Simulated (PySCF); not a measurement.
Compound: PtCp(CN)(PH3), C6H8NPPt (singlet state).
Bonds: Pt1–C2, Pt1–C3, Pt1–C4, Pt1–C5, Pt1–C6, Pt1–C12, Pt1–P14, C2–C3, C2–C6, C3–C4, C4–C5, C5–C6, C12–N13. Hydrogens: H7 on C2; H8 on C3; H9 on C4; H10 on C5; H11 on C6; H15, H16, H17 on P14.

Computed by this run: PBE0-D3(BJ)/def2-SVP geometry optimisation, gas phase, def2 core potentials past Kr (PySCF); density fitting, grid level 1; the optimiser is geomeTRIC in internal coordinates, started from a GFN2-xTB structure with every atom displaced at random (about 0.03 Å).

Step 0: E = -20355.8963 eV
```
atom  x, y, z in Å  |  force x, y, z in eV/Å
Pt1     0.2520   -0.0152   -0.5137   -1.734   0.981  -1.573
C2      1.4062    0.2423    1.2422    1.635   1.438   0.583
C3      0.8147   -1.0820    1.3491   11.894  -2.236   0.127
C4     -0.4055   -0.9404    1.5022  -13.061  -1.649   2.506
C5     -0.8365    0.4320    1.4856    0.753   1.477   0.736
C6      0.3540    1.2050    1.4554   -0.084  -1.521   0.303
H7      2.5071    0.4814    1.3077   -1.200  -0.357  -0.373
H8      1.5011   -1.9651    1.4383   -1.060   0.562  -0.272
H9     -1.2108   -1.7242    1.7791    1.533   0.903  -0.856
H10    -1.8095    0.8416    1.7964    0.122  -0.389  -0.550
H11     0.4493    2.2442    1.6392    0.144   1.153  -0.128
C12     1.6370    0.0857   -1.8470   -5.332  -0.518   5.285
N13     2.3888    0.1249   -2.6615    5.650   0.363  -5.921
P14    -1.4284    0.0195   -2.0930    1.629  -0.525   0.307
H15    -2.3660   -1.0089   -2.1253   -0.530  -0.388   0.106
H16    -1.0296   -0.0486   -3.4252    0.337  -0.132  -0.515
H17    -2.2525    1.1071   -2.2692   -0.696   0.837   0.234
```

Step 1: E = -20357.3327 eV
```
atom  x, y, z in Å  |  force x, y, z in eV/Å
Pt1     0.2206   -0.0079   -0.5173   -0.659   0.447  -0.889
C2      1.4233    0.2611    1.2692   -0.495  -0.284   0.592
C3      0.8556   -1.0948    1.4075    2.269   0.252   0.320
C4     -0.4988   -0.9933    1.5416   -1.289   0.955   0.356
C5     -0.8223    0.4339    1.5272    0.211   0.216   0.432
C6      0.3647    1.2056    1.4860    0.034  -0.643   0.319
H7      2.4825    0.5008    1.2809    0.139  -0.072  -0.213
H8      1.5114   -1.9580    1.4659   -0.211  -0.331  -0.192
H9     -1.2583   -1.7492    1.7317    0.184  -0.247  -0.237
H10    -1.7937    0.8485    1.7876   -0.239  -0.036  -0.359
H11     0.4661    2.2800    1.6355   -0.069  -0.027  -0.257
C12     1.6024    0.0846   -1.9076   -0.805  -0.220   0.614
N13     2.3877    0.1337   -2.7591    0.522   0.068  -0.482
P14    -1.3972    0.0081   -2.0976    0.454  -0.081  -0.293
H15    -2.3649   -1.0321   -2.1293   -0.034   0.082   0.070
H16    -0.9557   -0.0595   -3.4448    0.012  -0.010   0.094
H17    -2.2517    1.1378   -2.2172   -0.022  -0.069   0.125
```

Step 2: E = -20357.4878 eV
```
atom  x, y, z in Å  |  force x, y, z in eV/Å
Pt1     0.1990   -0.0018   -0.5162   -0.495   0.252  -0.297
C2      1.4222    0.2556    1.2976   -0.045  -0.213   0.394
C3      0.8919   -1.0989    1.4368    0.395   0.614   0.243
C4     -0.4884   -0.9689    1.5664   -0.389   0.250   0.107
C5     -0.8376    0.4482    1.5437    0.424  -0.332   0.295
C6      0.3587    1.1914    1.5055    0.204   0.097   0.198
H7      2.4821    0.4965    1.2738    0.069   0.053  -0.143
H8      1.5233   -1.9839    1.4611   -0.209  -0.166  -0.117
H9     -1.2259   -1.7463    1.7236   -0.042  -0.327  -0.151
H10    -1.8280    0.8569    1.7483   -0.025  -0.067  -0.238
H11     0.4588    2.2703    1.6178   -0.002  -0.024  -0.218
C12     1.5445    0.0737   -1.9204    0.204  -0.062  -0.259
N13     2.3306    0.1235   -2.7830   -0.210  -0.008   0.262
P14    -1.3702    0.0120   -2.1078    0.112  -0.060  -0.198
H15    -2.3463   -1.0207   -2.1405   -0.008   0.048   0.024
H16    -0.9113   -0.0481   -3.4471   -0.006   0.010   0.058
H17    -2.2321    1.1399   -2.1994    0.019  -0.067   0.038
```

**Question.** Estimate the geometry and energy of step 3. (The exact step hangs on the optimiser's Hessian estimate; all steps are aligned on step 2, rigid shifts and turns removed.)

**Answer.** E = -20357.5536 eV, largest force 0.740 eV/Å
```
atom  x, y, z in Å  |  force x, y, z in eV/Å
Pt1     0.1771    0.0093   -0.5086   -0.259   0.094   0.084
C2      1.4296    0.2592    1.3340    0.268  -0.043   0.164
C3      0.9047   -1.0809    1.4742   -0.460  -0.001   0.061
C4     -0.4969   -0.9680    1.5847    0.518   0.087  -0.006
C5     -0.8218    0.4471    1.5665   -0.185  -0.218   0.114
C6      0.3717    1.1959    1.5284    0.087   0.084   0.075
H7      2.4911    0.5001    1.2668   -0.049   0.027  -0.047
H8      1.4997   -1.9915    1.4606   -0.051  -0.044  -0.061
H9     -1.2168   -1.7812    1.6882    0.074   0.042  -0.073
H10    -1.8249    0.8478    1.7103   -0.006   0.039  -0.093
H11     0.4690    2.2785    1.5854   -0.021  -0.015  -0.109
C12     1.4958    0.0726   -1.9287    0.567  -0.005  -0.476
N13     2.2792    0.1223   -2.7968   -0.395  -0.033   0.428
P14    -1.3526    0.0118   -2.1169   -0.107  -0.016  -0.002
H15    -2.3365   -1.0120   -2.1484    0.012  -0.014  -0.006
H16    -0.8771   -0.0454   -3.4462    0.001   0.014  -0.011
H17    -2.2199    1.1337   -2.1932    0.006   0.000  -0.041
```

The energy changes by -0.0659 eV. The first-order estimate −F·Δx gives -0.1217 eV and the mean of the old and new forces, exact on a quadratic surface, -0.0653 eV. The step makes an angle of 56° with the force vector and moves no atom by more than 0.053 Å.

What follows is the cost of the whole optimisation. On one thread of an INTEL XEON PLATINUM 8581C at 2.10 GHz, on a shared host, this took 8.8 min of wall time and 0.87 GiB of memory at its peak.

Hardware: one thread of Intel Xeon Platinum 8581C. The machine was shared with other jobs.
